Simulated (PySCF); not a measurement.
**Functional dependence of a UV spectrum**

Compound: quadricyclane, C₇H₈.
SMILES: `C1[C@H]2[C@@H]3[C@H]2[C@@H]2[C@H]1[C@H]32`

Linear-response calculations in the def2-SVPD basis (PySCF; singlets by full response, triplets Tamm–Dancoff, core orbitals frozen in the response; HF means time-dependent Hartree–Fock). 'Strongest' is the level of largest summed f among the singlets computed (10 roots, of which the last may lack a degenerate partner); it can jump between rows when another state enters that window. S1 is the lowest singlet of each run and needn't be the same state throughout; f(S1) is that of one state. Geometry: PBE0-D3(BJ)/def2-SVP; no solvent, vibrations or thermal averaging.

```csv
functional,kind,S1 (eV),f(S1),strongest (eV),T1 (eV),HOMO (eV),gap (eV),"ionisation energy, ΔSCF (eV)"
LDA,LDA,5.64,0.001,7.10,5.58,-5.40,5.62,8.53
PBE,GGA,5.50,0.001,6.94,5.41,-5.24,5.48,8.32
B3LYP,"global hybrid, 20% exact exchange",5.95,0.000,7.36,5.87,-6.23,6.87,8.46
PBE0,"global hybrid, 25% exact exchange",6.21,0.000,7.65,6.10,-6.43,7.36,8.46
BHandHLYP,"global hybrid, 50% exact exchange",6.61,0.000,7.98,6.38,-7.53,8.93,8.46
wB97X-D,range-separated hybrid,6.75,0.000,8.31,6.42,-8.29,10.83,8.49
LC-wPBE,range-separated hybrid,7.24,0.000,8.86,6.57,-9.17,11.76,8.70
HF,Hartree–Fock,7.40,0.000,9.10,6.71,-9.17,12.02,not settled
```

Question: What does CAM-B3LYP (range-separated hybrid) give?

Answer: S1 (eV) 6.47, f(S1) 0.000, strongest (eV) 7.86, T1 (eV) 6.27, HOMO (eV) -7.81, gap (eV) 9.36, ionisation energy, ΔSCF (eV) 8.57. S1 runs from 5.50 eV (PBE) to 7.40 eV (HF), a spread of 1.90 eV, while the orbital gap spreads over 6.5 eV. Along PBE (0%), B3LYP (20%), PBE0 (25%), BHandHLYP (50%), HF (100%) S1 rises with the share of exact exchange. −ε(HOMO) comes closest to its own ΔSCF ionisation energy with wB97X-D (-0.20 eV) and misses most with LDA (-3.13 eV). 'Not settled' means that the ion's SCF failed to converge or may have ended in another state than the lowest.

Cost: 8 timed runs behind this (inputs of 15 atoms) needed 18 s to 1.7 min of wall time each (median 64 s), on one thread (processor not recorded). Among them: TDDFT HF/def2-SVPD, 18 s; TDDFT wB97X-D/def2-SVPD, 58 s; TDDFT PBE0/def2-SVPD, 63 s; TDDFT BHandHLYP/def2-SVPD, 64 s; TDDFT CAM-B3LYP/def2-SVPD, 1.7 min; TDDFT PBE/def2-SVPD, 1.7 min. The times give a sense of scale, and aren't a controlled comparison.
